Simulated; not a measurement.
A nucleus of charge 60.8 with 60 electrons, configuration [Xe] 4f4 6s2.

Method: scalar-relativistic Kohn-Sham, r2SCAN, spin-polarised, spherical densities, finite nucleus; open shells are filled with parallel spins first (spin-orbit coupling, left out, can overturn this in heavy ions); meta-GGA in the generalised Kohn-Sham scheme; Fermi nuclear charge, rms radius 4.9123 fm; computed with a radial shooting solver on a logarithmic mesh with Libxc functionals.

Energy parts (eV):
| part | energy |
|---|---|
| total | -270505.38 |
| kinetic | 288386.32 |
| electron-nucleus | -656885.73 |
| Hartree | 104184.68 |
| exchange-correlation | -6190.65 |

Orbitals (lengths in bohr, moments of r in powers of bohr):
| orbital | occ. | eigenvalue (eV) | <r^4> | <1/r> | <r^2> |
|---|---|---|---|---|---|
| 1s up | 1 | -44773.17 | 1.441e-06 | 67.14 | 0.0007375 |
| 1s down | 1 | -44773.17 | 1.441e-06 | 67.14 | 0.0007375 |
| 2s up | 1 | -7302.178 | 0.0002334 | 15.54 | 0.01165 |
| 2s down | 1 | -7302.198 | 0.0002334 | 15.54 | 0.01165 |
| 2p up | 3 | -6520.318 | 0.0001726 | 14.61 | 0.009337 |
| 2p down | 3 | -6520.327 | 0.0001726 | 14.61 | 0.009336 |
| 3s up | 1 | -1608.767 | 0.009211 | 5.683 | 0.07802 |
| 3s down | 1 | -1607.212 | 0.009186 | 5.687 | 0.07793 |
| 3p up | 3 | -1361.702 | 0.009654 | 5.357 | 0.07818 |
| 3p down | 3 | -1360.142 | 0.009621 | 5.362 | 0.07806 |
| 3d up | 5 | -1022.204 | 0.007891 | 5.075 | 0.06636 |
| 3d down | 5 | -1020.978 | 0.007851 | 5.079 | 0.06621 |
| 4s up | 1 | -334.6471 | 0.2323 | 2.371 | 0.4000 |
| 4s down | 1 | -330.4697 | 0.2320 | 2.372 | 0.3996 |
| 4p up | 3 | -253.0839 | 0.3041 | 2.186 | 0.4511 |
| 4p down | 3 | -248.8415 | 0.3040 | 2.187 | 0.4508 |
| 4d up | 5 | -137.2735 | 0.4953 | 1.918 | 0.5517 |
| 4d down | 5 | -132.9467 | 0.5001 | 1.917 | 0.5528 |
| 4f up | 4 | -14.0388 | 3.925 | 1.369 | 1.197 |
| 4f down | 0 | -10.1418 | 5.874 | 1.332 | 1.370 |
| 5s up | 1 | -53.0547 | 7.505 | 0.9325 | 2.260 |
| 5s down | 1 | -50.8616 | 8.063 | 0.9130 | 2.338 |
| 5p up | 3 | -32.6170 | 14.16 | 0.7984 | 3.035 |
| 5p down | 3 | -31.0306 | 15.45 | 0.7791 | 3.160 |
| 6s up | 1 | -8.5874 | 388.3 | 0.3275 | 16.30 |
| 6s down | 1 | -8.2895 | 433.6 | 0.3180 | 17.23 |

The highest occupied level is 6s down at -8.290 eV. The configuration is held as typed, so some empty levels lie below it. The density falls to 0.001 e/bohr^3 at r = 5.08 bohr. Spin moment in Bohr magnetons: 4. The spin density at the nucleus is 5.41 e/bohr^3 (1s 0.02, 2s -0.14, 3s -8.25, 4s -0.38, 5s 12.29, 6s 1.87).

The run behind this took 0.29 s (wall time) on one thread (processor not recorded).
